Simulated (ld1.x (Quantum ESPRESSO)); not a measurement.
## Varying the ultrasoft potential for protactinium (Pa)

Base potential:

* Element: protactinium
* Generator: ld1.x (Quantum ESPRESSO) 7.5
* Type: ultrasoft
* Functional: LDA (PZ)
* Relativity: scalar-relativistic
* Frozen core: [Xe] 4f14 5d10
* Valence charge: 13
* Reference configuration: 5f2 6s2 6p6 6d1 7s1 7p1
* Partial waves: 6s (bound): rcut 2.40, rcutus 2.65 bohr; 7s (bound): rcut 2.40, rcutus 2.65 bohr; 6p (bound): rcut 2.50, rcutus 3.20 bohr; 7p (bound): rcut 2.50, rcutus 3.20 bohr; 6d (bound): rcut 3.80, rcutus 4.75 bohr; 6d channel at 0.05 Ry: rcut 3.80, rcutus 4.75 bohr; 5f (bound): rcut 1.05, rcutus 1.20 bohr; 5f channel at 0.85 Ry: rcut 1.05, rcutus 1.20 bohr
* Local potential: all-electron potential smoothed inside 1.00 bohr (lloc = -2)
* Core correction: Bessel-smoothed model core inside 0.85 bohr
* Augmentation charge: PSQ, inside the norm-conserving radii

Cutoffs, loose and tight: the cutoffs (Ry, on a coarse ladder) from which the occupation-weighted sum of valence levels, in a spherical-Bessel basis at the reference potential, stays within 10 and 1 mRy of its value at 400 Ry. They do not see the model core or the augmentation charge, which bear on the density cutoff. Test errors are all-electron minus pseudo excitation energies from the reference, over the configurations 5f2 6s2 6p6 6d1 7s2 7p0; 5f2 6s2 6p6 6d1 7s1 7p0; 5f2 6s2 6p6 6d1 7s0 7p0; 5f2 6s2 6p6 6d0 7s2 7p1; 5f1 6s2 6p6 6d2 7s1 7p0; 5f1 6s2 6p6 6d0 7s0 7p0; 5f2 6s2 6p6 6d0 7s2 7p0 (two spin-polarised tests are not counted in the largest error). A dash means not determined; rows that change the core or the reference have their own tests. The largest error is taken over the tests solved by every variant that gives reliable tests at all: 5f1 6s2 6p6 6d0 7s0 7p0; 5f2 6s2 6p6 6d0 7s2 7p0; 5f2 6s2 6p6 6d0 7s2 7p1; 5f2 6s2 6p6 6d1 7s2 7p0.

A true bound ghost makes a file unfit for plane-wave use even where its test errors are small: the radial tests pick states by their node count and pass the ghost by. Where a test does run into it, the solver fails or the error is huge.

Cutoffs are not given where the Bessel-basis levels miss the radial ones by over 6 mRy, ghosts where they miss by over 20 mRy; a channel whose overlap is not positive is not tested.

A file whose overlap is not positive is unfit for use, and its test errors describe a broken file.

| change | outcome | cutoff, loose | cutoff, tight | bound ghosts | largest test error (meV) |
| --- | --- | --- | --- | --- | --- |
| base | generated, overlap not positive | – | – | s (p, d not tested, overlap not positive) | -539 |
| fully relativistic | failed: compute_chi: n is too large | – | – | – | – |
| waves 5f (bound): rcut 1.05, rcutus 1.18 bohr; 5f channel at 0.85 Ry: rcut 1.05, rcutus 1.18 bohr | failed: compute_chi: n is too large | – | – | – | – |
| local potential all-electron potential smoothed inside 4.75 bohr (lloc = -2) | generated | 90 Ry | 140 Ry | none | test run stopped at test 1 of 9 (negative rho) |
| waves 6p (bound): rcut 2.50, rcutus 3.60 bohr; 7p (bound): rcut 2.50, rcutus 3.60 bohr | generated, overlap not positive | – | – | s (p, d not tested, overlap not positive) | test run stopped at test 1 of 9 (negative rho) |
| functional PBE | generated, overlap not positive | – | – | s (p, d not tested, overlap not positive) | -557 |
| local potential all-electron potential smoothed inside 4.02 bohr (lloc = -2) | generated | 90 Ry | 140 Ry | none | test run stopped at test 1 of 9 (negative rho) |
| waves 6d (bound): rcut 3.80, rcutus 4.76 bohr; 6d channel at 0.05 Ry: rcut 3.80, rcutus 4.76 bohr | generated, overlap not positive | – | – | s (p, d not tested, overlap not positive) | -539 |
| wave 5f channel at 0.85 Ry: rcut 1.05, rcutus 1.20 bohr becomes 5f channel at -0.01 Ry: rcut 1.05, rcutus 1.20 bohr | generated, overlap not positive | – | – | s (p, d not tested, overlap not positive) | -538 |

Cost: 8 timed runs behind this (2 unconverged or failed) lasted 0.26 to 6.4 s of wall time each (median 2.6 s), on one thread (processor not recorded).
